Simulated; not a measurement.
Results at the PBE0-D4/def2-TZVP geometry: HOMO energy (PBE/def2-TZVPP) -6.01 eV; HOMO energy (ωB97M-V/def2-TZVPP) -10.13 eV; HOMO energy (PBE0/def2-TZVPP) -7.69 eV.

Which molecule gave them?
A. `CC1(C)CO1`
B. `C=COCC`
C. `CCC(C)=O`
D. `[SiH3][SiH]1[CH2][GeH2]1`

A. The others give `[SiH3][SiH]1[CH2][GeH2]1`: -5.58, -8.48, -6.53; `CCC(C)=O`: -5.57, -9.59, -7.17; `C=COCC`: -5.48, -8.94, -6.68.

Wall-clock times of runs on species here: PBE0-D4/def2-TZVP vibrational analysis (2 runs), 2.7 to 2.9 min each. They ran on 4 threads of Arm Neoverse V1 or Intel Xeon at 2.8 GHz. Shared hosts; development build.
